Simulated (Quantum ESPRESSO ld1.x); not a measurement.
The mean radii <r> (bohr) of the occupied orbitals of an atom or ion are listed with their occupations. Calculated with ld1.x of Quantum ESPRESSO 7.5: non-relativistic Kohn-Sham, PBE, spin-unpolarised, spherical densities, point nucleus.

orbital  occ.      <r>
1s          2  0.01662
2s          2  0.06959
2p          6  0.05869
3s          2   0.1734
3p          6   0.1645
3d         10   0.1426
4s          2   0.3710
4p          6   0.3707
4d         10   0.3676
4f         14   0.3559
5s          2   0.7695
5p          6   0.8034
5d         10   0.8961
6s          2    1.661
6p          6    1.826
5f          1    1.269

Name the element and its charge.

Answer. Z = 91, protactinium, charge +4: Pa4+ in [Rn] 5f1. The 1s radius gives Z: for a bare nucleus <r> = 1.5/Z, 0.01648 bohr for Z = 91, and screening makes it slightly larger (0.01662 here). The occupations add up to 87, and the charge is Z minus that.

The calculation behind this took 0.73 s of wall time on one thread (processor not recorded).
